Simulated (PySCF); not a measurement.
Cr(Bz)(CO)3 (C₉H₆CrO₃), SMILES [Cr](<-[C-]#[O+])(<-[C-]#[O+])<-[C-]#[O+].c1ccccc1 (of its parts, which are bonded in the computed structure), neutral, multiplicity 1.

Coordinates come from a B3LYP-D3(BJ)/def2-SVP optimisation. The multiplicity is an assumed one; no other spin state was optimised. The isomer is the one that the SMILES or the coordinates give; other isomers of the formula were not compared.

Two levels are set side by side: TDA-PBE/def2-SVP (PySCF) and TDA-LC-ωPBE/def2-SVP (PySCF). Vertical, same geometry. The lowest singlet is HOMO→LUMO+1 98 % with PBE and HOMO→LUMO+3 23 %, HOMO−1→LUMO+4 23 %, HOMO→LUMO 18 %, HOMO−1→LUMO+1 18 % with the other functional; states are paired by order. Differences are taken from unrounded values.

| quantity | TDA-LC-ωPBE |
|---|---|
| lowest singlet excitation (eV) | 3.67 |
| lowest triplet excitation (TDA) (eV) | 3.17 |

Question: What does TDA-PBE give, and how far is it from TDA-LC-ωPBE? (The exact figures need the calculation; the answer reports its results.)

Answer: 
```json
[
 {"quantity": "lowest singlet excitation (eV)", "TDA-PBE": "3.17", "TDA-PBE minus TDA-LC-ωPBE": "-0.51"},
 {"quantity": "lowest triplet excitation (TDA) (eV)", "TDA-PBE": "2.90", "TDA-PBE minus TDA-LC-ωPBE": "-0.27"}
]
```

A lower first singlet is the usual sign of a functional without exact exchange. Differences between two approximate levels are no errors against the true value.

Rough cost on one machine, each run with all the roots and properties that it gave: TDA-LC-ωPBE against TDA-PBE about 3 times.
